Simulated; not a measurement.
CH7NO2Si, closed shell: at the start structure of a reaction step.

in.yaml

```yaml
crystal:
  periodic: [false, false, false]
  atoms:
    - {symbol: H, position_ang: [-0.310880, -1.178009, -1.204599]}
    - {symbol: O, position_ang: [-0.242790, -1.228438, -0.214288]}
    - {symbol: C, position_ang: [0.065799, -0.024913, 0.257507]}
    - {symbol: Si, position_ang: [0.241419, 0.001439, 2.152711]}
    - {symbol: N, position_ang: [0.217597, 0.971820, -0.525005]}
    - {symbol: H, position_ang: [-0.032722, 0.341625, -2.262817]}
    - {symbol: O, position_ang: [-0.224904, -0.468850, -2.786622]}
    - {symbol: H, position_ang: [1.325927, -0.922086, 2.564667]}
    - {symbol: H, position_ang: [-1.039203, -0.411908, 2.776314]}
    - {symbol: H, position_ang: [0.576115, 1.395367, 2.540714]}
    - {symbol: H, position_ang: [0.454550, 1.818371, -0.021271]}
    - {symbol: H, position_ang: [-1.031009, -0.294418, -3.277312]}
basis:
  gaussian: {orbitals: def2-SVP}
hamiltonian: {xc: {name: wB97M-V}}
```

Command:

```bash
dft run in.yaml --threads 8 --pin off --events-out ev --progress --plain --max-ram 19148MiB
```

The run's output:

```
Functional definition: wB97M-V
  name "wB97M-V"
  cite "Mardirossian & Head-Gordon, J. Chem. Phys. 144, 214110 (2016) doi:10.1063/1.4952647"
  cite "Becke, J. Chem. Phys. 107, 8554 (1997) doi:10.1063/1.475007"
  cite "Vydrov & Van Voorhis, J. Chem. Phys. 133, 244103 (2010) doi:10.1063/1.3521275"
  # Of w^i u^j: cxij and so on, Table III.
  parameter omega = 0.3/bohr
  parameter cx = 0.15
  parameter cx01 = 1.007
  parameter cx10 = 0.259
  parameter css00 = 0.443
  parameter css04 = -1.437
  parameter css10 = -4.535
  parameter css20 = -3.390
  parameter css43 = 4.278
  parameter cos00 = 1.000
  parameter cos10 = 1.358
  parameter cos20 = 2.924
  parameter cos21 = -8.812
  parameter cos60 = -1.390
  parameter cos61 = 9.142
  parameter b = 6.0
  parameter c = 0.01
  gx(w, u) = 1 - cx + cx01*u + cx10*w
  gss(w, u) = css00 + css04*u^4 + css10*w + css20*w^2 + css43*w^4*u^3
  gos(w, u) = cos00 + cos10*w + (cos20 + cos21*u)*w^2 + (cos60 + cos61*u)*w^6
  exchange = spin_sum(e_x_unif_sr(omega)*gx(b97_w, b97_u_x)) + cx*exact_x_sr(omega) + exact_x_lr(omega)
  correlation = spin_sum(e_c_pw_mod_same_spin*gss(b97_w, b97_u_same))
      + integral(e_c_pw_mod_opposite_spin*gos(b97_w_opposite, b97_u_opposite)) + vv10(b, c)
1218 factors; their error is unknown
315 factors; integrals over basis functions are off by at most 9.2e-6 eV
mean field evaluation 1: about -14596.0619 eV, gradient 5.5e1 eV
mean field evaluation 2: about -14596.9145 eV, gradient 5.3e1 eV
mean field evaluation 4: about -14601.7876 eV, gradient 2.6e0 eV
mean field evaluation 8: about -14601.8052 eV, gradient 5.7e-2 eV
mean field evaluation 16: about -14601.8066 eV, gradient 3.8e-5 eV
mean field -14601.80659538 eV, -536.6064949202 hartree, gradient 3.8e-5 eV, S^2 0.000000; 0 other end points of the search recorded, 0 dependent functions left out
reference -14601.80663954 eV, -536.6064965430 hartree; 25, 25 occupied and 84, 84 virtual orbitals, 1218 factors
Total energy: -14601.80663954 eV, -536.6064965430 hartree
```

Hardware: 8 CPU threads of an Intel Xeon 6975P-C, shared host. Wall time about 1.1 s.
